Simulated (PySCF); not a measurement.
## Structure from 2D NMR

Compound of formula C7H10. Correlations simulated from computed shifts and couplings:

HSQC (one-bond C–H):
| δH | δC | 1J(C,H) (Hz) |
| --- | --- | --- |
| 5.77 | 134.8 | 165 |
| 5.77 | 135.1 | 165 |
| 5.54 | 129.2 | 162 |
| 2.66 | 29.6 | 132 |
| 2.43 | 32.8 | 131 |
| 1.65 | 25.6 | 132 |

COSY cross peaks (|J| ≥ 2 Hz):
| δH | δH | abs. J (Hz) | bonds |
| --- | --- | --- | --- |
| 5.77 | 5.77 | 11.4 | 3 |
| 5.77 | 2.66 | 3.0 | 4 |
| 5.77 | 2.43 | 4.2 | 3 |
| 5.77 | 2.66 | 4.2 | 3 |
| 5.77 | 2.43 | 3.0 | 4 |
| 5.54 | 2.66 | 4.2 | 3 |
| 5.54 | 2.43 | 2.5 | 4 |
| 2.66 | 2.43 | 12.8 | 5 |
| 2.66 | 1.65 | 2.4 | 5 |

HMBC (two and three bonds, |J| ≥ 2.5 Hz):
| δH | δC [abs. J in Hz] |
| --- | --- |
| 5.77 | 141.6 [6.8], 32.8 [5.5], 29.6 [8.5] |
| 5.77 | 129.2 [7.4], 32.8 [8.5], 29.6 [5.6] |
| 5.54 | 135.1 [7.1], 32.8 [7.0], 29.6 [5.4], 25.6 [7.8] |
| 2.66 | 141.6 [6.2], 135.1 [7.5], 134.8 [6.3], 129.2 [7.4] |
| 2.43 | 141.6 [7.0], 135.1 [6.1], 134.8 [7.3], 129.2 [5.2] |
| 1.65 | 141.6 [6.1], 129.2 [6.8], 32.8 [4.7] |

Carbons without hydrogens: δ 141.6.

[PySCF 2.14.0 with density-fitted response routines: PBE0-D3(BJ)/def2-SVP geometry; spin–spin couplings from B3LYP/pcJ-1 (without the spin–dipole term); shieldings: GIAO CAM-B3LYP/pcSseg-1; equivalent nuclei averaged; a single conformation; isolated molecule; non-relativistic Hamiltonian]

Scale: 1H and 13C vs TMS (reference shieldings calculated alike).

Exchangeable hydrogens are left out of these lists, and C,H couplings along chains are those of one rotamer, so weak HMBC peaks may be missing or extra.

Question: Work out the connectivity.

Answer: SMILES CC1=CCC=CC1.

Mapped SMILES: `[CH3:1][C:2]1=[CH:3][CH2:4][CH:5]=[CH:6][CH2:7]1`. Hydrogens are named by the atom that carries them.

δC 141.6 is C2, a fully substituted alkene carbon. δC 135.1 is C5, an alkene CH (δH 5.77). δC 134.8 is C6, an alkene CH (δH 5.77). δC 129.2 is C3, an alkene CH (δH 5.54). δC 32.8 is C7, an allylic sp3 CH2 (δH 2.43). δC 29.6 is C4, an allylic sp3 CH2 (δH 2.66). δC 25.6 is C1, an allylic methyl carbon (δH 1.65). HMBC from δH 5.77 reaches the proton-free carbon C2. HMBC from δH 2.66 reaches the proton-free carbon C2. HMBC from δH 2.43 reaches the proton-free carbon C2. HMBC from δH 1.65 reaches the proton-free carbon C2. COSY links 5.77–5.77, 5.77–2.66, 5.77–2.43, 5.77–2.66, 5.77–2.43, 5.54–2.66.

This is the structure that produced the data.

Unscaled 3J(H,H) at this level run about 10 % above measured values. Shifts are as computed, not scaled to solution data. Of 1211 compounds with measured shifts, 218 miss one by over three times the rms of a fit or turn the order of signals round; such compounds aren't used in these exercises.

Wall time of the runs with 17 atoms in the input: CAM-B3LYP/pcSseg-1 NMR shielding, 24 s; B3LYP/pcJ-1 indirect spin-spin coupling, 66 s. They ran on one thread (processor not recorded). Each time covers all that its run computed.
